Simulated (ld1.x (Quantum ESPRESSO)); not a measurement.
## Logarithmic derivatives: Sn (Z = 50), ultrasoft

Sn, ultrasoft, made with ld1.x (Quantum ESPRESSO) 7.5 (BLYP, scalar-relativistic). Core [Kr], reference 4d10 5s2 5p2. Waves: 5s (bound): rcut 1.95, rcutus 2.10 bohr; 5s channel at 0.95 Ry: rcut 1.95, rcutus 2.10 bohr; 5p (bound): rcut 2.75, rcutus 2.90 bohr; 5p channel at 1.9 Ry: rcut 2.75, rcutus 2.90 bohr; 4d (bound): rcut 1.40, rcutus 1.75 bohr; 4d channel at 0.05 Ry: rcut 1.40, rcutus 1.75 bohr. Local part: all-electron potential smoothed inside 1.35 bohr (lloc = -1). Core correction: Bessel-smoothed model core, default radius (core density twice the valence density). Augmentation charge: built from norm-conserving waves at rcut, not smoothed further.

The phase is arctan(r·u′/u) with u = r·R(r), unwrapped; energies in Ry, scanned from -4 to 5 Ry. A pole is an energy at which the radial function vanishes at the test radius. The pseudo phase is shifted by a multiple of π to meet the all-electron one at the reference energy, and phase errors are pseudo minus all-electron; the curves can meet again beyond the range given. Levels narrower than the energy grid can be missing from the lists of poles.

Task: For each channel, where are the poles, and over which energies does the pseudopotential scatter like the atom?

Result:

```json
{"channel": "s", "radius (bohr)": "3.14", "reference energy (Ry)": "-0.77", "poles, all-electron": "-0.21", "poles, pseudo": "-0.21", "unbroken range about the reference energy with phases within 0.05 rad": "the whole range", "phase error 1 Ry above the reference energy (rad)": "-0.000"}
{"channel": "p", "radius (bohr)": "3.14", "reference energy (Ry)": "-0.26", "poles, all-electron": "0.75", "poles, pseudo": "-0.38, 1.67, 4.87", "unbroken range about the reference energy with phases within 0.05 rad": "-0.3 to -0.2", "phase error 1 Ry above the reference energy (rad)": "+0.172"}
{"channel": "d", "radius (bohr)": "3.14", "reference energy (Ry)": "-1.88", "poles, all-electron": "-1.86, 2.46", "poles, pseudo": "-1.86, -0.61, 3.55", "unbroken range about the reference energy with phases within 0.05 rad": "below -0.6", "phase error 1 Ry above the reference energy (rad)": "+0.005"}
```

A Bessel basis up to 400 Ry misses an occupied level by 0.27 Ry, so cutoffs were not judged. Note: ghost state, extra bound levels that the all-electron valence spectrum of the same l lacks: s at -177.7 eV (d not tested) (other channels not judged). Its overlap operator is not positive definite in a basis up to 400 Ry (lowest eigenvalue d -0.11), so the file is unfit for use: the generalised eigenproblem breaks down once the basis is large enough, and its test numbers describe a broken file.

Phases in the p channel:

```csv
E (Ry),all-electron,pseudo
-4.00,1.400,4.506
-3.52,1.387,4.484
-3.04,1.369,4.455
-2.56,1.346,4.412
-2.08,1.311,4.346
-1.60,1.254,4.227
-1.12,1.137,3.957
-0.64,0.739,3.138
-0.16,-0.881,-0.812
0.32,-1.430,-1.249
0.80,-1.583,-1.413
1.28,-1.673,-1.508
1.76,-1.759,-1.586
2.24,-1.885,-1.690
2.72,-2.184,-2.071
3.20,-3.309,-4.314
3.68,-4.234,-4.576
4.16,-4.474,-4.652
4.64,-4.575,-4.696
```

Time and hardware: the calculation behind this took 2.6 s of wall time on one thread (processor not recorded).
